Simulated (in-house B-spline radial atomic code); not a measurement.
Whole-atom quantities along the 88-electron series, configuration [Rn] 5f2. Breit and QED terms are first order and not part of the total energy; the density at the nucleus is averaged over the nuclear charge. Computed with a radial B-spline atomic code at the basis-set limit: Dirac-Hartree-Fock, average of the configuration, finite nuclei.

| ion | Z | E/Z² (Eh) | Σ<r²> (bohr²) | n(0)/Z³ (bohr⁻³) | Lamb diamagnetic shielding (ppm) | repulsion over attraction | Breit energy (eV) | self-energy (eV) | vacuum polarisation (eV) | Dirac less non-relativistic energy (Eh) |
| --- | --- | --- | --- | --- | --- | --- | --- | --- | --- | --- |
| Pa3+ | 91 | -3.2934 | 52.382 | 6.6885 | 13674.3 | 0.13799 | 956.89 | 879.43 | -204.39 | -2267.14 |
| U4+ | 92 | -3.314 | 47.499 | 6.9203 | 13934.3 | 0.1368 | 995.64 | 921.85 | -217.42 | -2388.2 |
| Np5+ | 93 | -3.3348 | 43.592 | 7.3567 | 14199.9 | 0.13556 | 1035.79 | 966.32 | -231.84 | -2516.08 |

Run times: 6 timed runs behind this needed 0.1 to 2.2 s of wall time each (median 0.64 s), on one thread (processor not recorded).
